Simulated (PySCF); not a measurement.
A survey of ³³S NMR shifts

Level of theory: NMR shieldings at PBE0/pcSseg-1/GIAO, geometry: GFN2-xTB, in PySCF 2.14 (no solvent model, no relativistic terms, one computed conformer, rapidly exchanging positions averaged).

Shieldings were converted by a linear fit to measured shifts: ³³S: δ = 158.28 − 0.937σ (rms 33.3 ppm, 20 shifts vs sulfate, solution or neat liquid). Occasional misses reach two or three times the rms, and more in compound classes unlike the fitted ones.

(1) Give the ³³S shifts of `C[C@@H]1COCCSS1`, `C[C@H](C(F)F)S(=O)(=O)Cl`, `C[Si](C)(C)c1cpcs1`, `C[C@@H](F)[C@H](C)S(=O)(=O)Cl`, `CC(C)(CF)S(=O)(=O)Cl`.

(2) Order these by ³³S shift, lowest first.
A. C=C[C@@]1(F)CS[SiH2][C@@H]1C
B. CCC[C@H](F)S(=O)(=O)Cl
C. C=C(C)/C=C(\[SiH2]F)SC

Results:

(1) 
```
                                             compound           environment  δ (ppm)
[CH3:1][C@@H:2]1[CH2:3][O:4][CH2:5][CH2:6][S:7][S:8]1  S8: disulfide sulfur     -206
[CH3:1][C@@H:2]1[CH2:3][O:4][CH2:5][CH2:6][S:7][S:8]1  S7: disulfide sulfur     -324
                             C[C@H](C(F)F)S(=O)(=O)Cl       sulfonyl sulfur        6
                                   C[Si](C)(C)c1cpcs1  aromatic ring sulfur       24
                        C[C@@H](F)[C@H](C)S(=O)(=O)Cl       sulfonyl sulfur       24
                                 CC(C)(CF)S(=O)(=O)Cl       sulfonyl sulfur       36
```

(2) A (-509 ppm, sulfur bonded to C, Si, in a 5-membered ring), C (-267 ppm, sulfide sulfur), B (20 ppm, sulfonyl sulfur).

Time and hardware: 8 timed runs behind this (PBE0/pcSseg-1 NMR shielding; inputs of 14 to 20 atoms) took 38 s to 2.4 min of wall time each (median 92 s), on one thread of various Arm Neoverse and Intel Xeon processors (where recorded). Some hosts were shared with other jobs, which can slow a run.
